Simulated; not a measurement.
Program: an electronic-structure code.

input.yaml

```yaml
crystal:
  periodic: [false, false, false]
  atoms:
    - { symbol: Ti, position_ang: [-0.220049, 0.364553, -0.091831] }
    - { symbol: Cl, position_ang: [-0.21958, 0.416014, 2.068692] }
    - { symbol: Cl, position_ang: [1.802623, 0.447536, -0.849247] }
    - { symbol: F, position_ang: [-1.076524, 1.73159, -0.670704] }
    - { symbol: Cl, position_ang: [-1.210996, -1.419922, -0.801234] }
    - { symbol: P, position_ang: [1.971012, -3.215546, 1.379846] }
    - { symbol: H, position_ang: [0.698993, -3.349489, 0.743253] }
    - { symbol: H, position_ang: [2.458654, -2.323803, 0.375433] }
    - { symbol: H, position_ang: [-0.070049, 0.464553, -0.091831] }
basis:
  gaussian: { orbitals: def2-SVP }
hamiltonian:
  xc: pbe0
  dispersion: d4
neb:
  order_check: false
  images: 5
  f_tol: 0.05
  max_iterations: 8
  max_displacement: 0.5
  optimiser: lbfgs
  final_atoms:
    - { symbol: Ti, position_ang: [0.71662523, -0.45480826, -0.42549276] }
    - { symbol: Cl, position_ang: [-0.93070636, -1.12255305, 3.05275701] }
    - { symbol: Cl, position_ang: [1.82191655, 0.33188307, -2.10493417] }
    - { symbol: F, position_ang: [0.47830779, 0.70107984, 0.85397675] }
    - { symbol: Cl, position_ang: [-1.10424746, -1.46285349, -1.02614815] }
    - { symbol: P, position_ang: [2.23043912, -2.0644589, 0.51653411] }
    - { symbol: H, position_ang: [1.17318761, -2.37464175, 1.43639433] }
    - { symbol: H, position_ang: [1.77603837, -2.99792728, -0.47082647] }
    - { symbol: H, position_ang: [-0.43266486, -0.05032017, 2.53623734] }
  initial_path: idpp
```

Run as:

```bash
$ dft run input.yaml --threads 4 --pin off --max-ram 5120MiB --backend cpu --events-out ev --progress --plain --runs-dir out
```

Question: What happens when this is run, and what is wrong with the input?

Answer: The last atom was typed 0.18 Å from the first. The program accepted the input, but its numbers aren't properties of this system. The calculation hadn't finished when its time ran out.

```
WARN: NEB end point (image 0): max|allowed force component| = 5.295e3 eV/Å (the criterion of neb.relax_end_points is 1.000e-2). That is over neb.f_tol: it is no minimum, so the barrier can be far off. Relax it first
NEB end point (image 6): max|allowed force component| = 5.203e-3 eV/Å (the criterion of neb.relax_end_points is 1.000e-2)
NEB iter   1: max|band force component| = 9.762e1 eV/Å  barrier→ = 0.0000 eV  barrier← = 686.0891 eV  Δτ_max = 0.5000 Å  (578 SCF iters)
NEB iter   2: max|band force component| = 9.086e0 eV/Å  barrier→ = 0.0000 eV  barrier← = 686.0891 eV  Δτ_max = 0.0494 Å  (365 SCF iters)
NEB iter   3: max|band force component| = 6.662e0 eV/Å  barrier→ = 0.0000 eV  barrier← = 686.0891 eV  Δτ_max = 0.2012 Å  (362 SCF iters)
Error: SIGTERM received: run cancelled behind 316 evaluations of the mean field
```

The PBE0-D4/def2-SVP path search behind this (9 atoms in its input) was stopped at its time limit after 90 s of wall time on 4 threads of Arm Neoverse V2, with a peak memory of 0.43 GiB. The host was shared with other jobs. The program was a development build.
